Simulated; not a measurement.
The same hydrogenolysis along the group O, S, Te.

Gas-phase electronic energies from the program, PBE0-D4/def2-TZVP geometries. CBS: MP2 limit from def2 TZ/QZ plus the TZ coupled-cluster correction, frozen cores. This one scheme is used for every species. DFT in def2-TZVPP. def2 core potentials past Kr. For Te outer-core shells are correlated without core-valence functions, which leaves a few kJ/mol of doubt a bond.

| reaction | CCSD(T)/CBS(def2) (kcal/mol) |
| --- | --- |
| `FB1CO1` + H₂ → `B1CO1` + H–F | 22.5 |
| `FB1CS1` + H₂ → `B1CS1` + H–F | 20.4 |
| `FB1C[Te]1` + H₂ → `B1C[Te]1` + H–F | ? |

(1) Fill in the missing values. (Best estimate.)

Largest T1 diagnostic: 0.018, for `B1C[Te]1`.

Results:

(1) The program gave: `FB1C[Te]1` + H₂ → `B1C[Te]1` + H–F: +20.7 kcal/mol.

Wall times of runs on species here: PBE0-D4/def2-TZVP vibrational analysis (8 runs), 0.15 to 82 s each. They ran on 2 threads of Arm Neoverse V1 or Intel Xeon Platinum 8488C (where recorded). Some shared hosts; development build.
